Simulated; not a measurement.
Question: Og I, 118 electrons, occupied as [Rn] 5f14 6d10 7s2 7p6 (a chosen configuration; the ground configuration is not known). All-electron calculation, scalar-relativistic Kohn-Sham, PW91, spin-polarised, spherical densities, finite nucleus; Fermi nuclear charge, rms radius 6.14 fm (estimated from 0.836 A^(1/3) + 0.57 fm). Program: a radial shooting solver on a logarithmic mesh with Libxc functionals. Some entries of the table are withheld. Estimate them.

orbital  occ.  eigenvalue (eV)  <1/r> (bohr^-1)  <r^2> (bohr^2)
1s          2        -222705.8              (1)             (2)
2s          2        -46629.91            51.20        0.001664
2p          6              (3)            33.78        0.001858
3s          2              (4)            17.90         0.01098
3p          6        -9209.028              (5)         0.01390
3d         10        -7341.413            11.78         0.01202
4s          2        -3733.313            7.770         0.04896
4p          6        -2615.273            6.068         0.06463
4d         10        -1906.825            5.389         0.06998
4f         14        -1279.582            5.008         0.06239
5s          2        -1033.095            3.701          0.1851
5p          6              (6)            2.939          0.2563
5d         10        -391.8535            2.520          0.3238
6s          2        -221.8366            1.741          0.7160
5f         14        -154.9621            2.114          0.4301
6p          6        -112.0398            1.332           1.115
6d         10         -36.1389           1.0000           1.911
7s          2         -27.8301           0.7268           3.586
7p          6          -7.1669           0.4691           8.290

Answer: 
(1) 1s <1/r> (bohr^-1): 217.3
(2) 1s <r^2> (bohr^2): 0.0001153
(3) 2p eigenvalue (eV): -33541.03
(4) 3s eigenvalue (eV): -12673.80
(5) 3p <1/r> (bohr^-1): 13.26
(6) 5p eigenvalue (eV): -655.5818

Time and hardware: the calculation behind this needed 0.44 s (wall time) on one thread (processor not recorded).
